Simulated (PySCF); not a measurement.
**Relaxation of singlet [LrS2]-**

Method: PBE in PySCF with Lr Stuttgart RSC 1997 with ECP60, S def2-SVP; scalar-relativistic core potentials, no spin–orbit coupling; density-fitted integrals. A (50,194) grid was used.

A hand-made side-on start, of C2v symmetry, held to at least that symmetry:

Coordinates in bohr (charge -1 multiplicity 1):
```
Lr    0.0000    0.0000   -0.9266
S     1.8897    0.0000    3.7982
S    -1.8897    0.0000    3.7982
```

Question: What does it relax to?

Answer: It ends at C2v with Lr–S 2.577 Å (×2), S–S 2.172 Å; Lr–S–S 65.1° (×2), S–Lr–S 49.9°. No frequency check is given, so it may be a saddle point. Other isomers or separated fragments may lie lower.

Question: How much energy is released, and in how many steps?

Answer: 30.4 kJ/mol in 5 steps.

Stability towards spin polarisation was not tested. The basis has no diffuse functions, which an anion would want. Spin–orbit coupling, left out here, can matter for elements this heavy.

The relaxation took of the order of 3 core-minutes on a shared host.
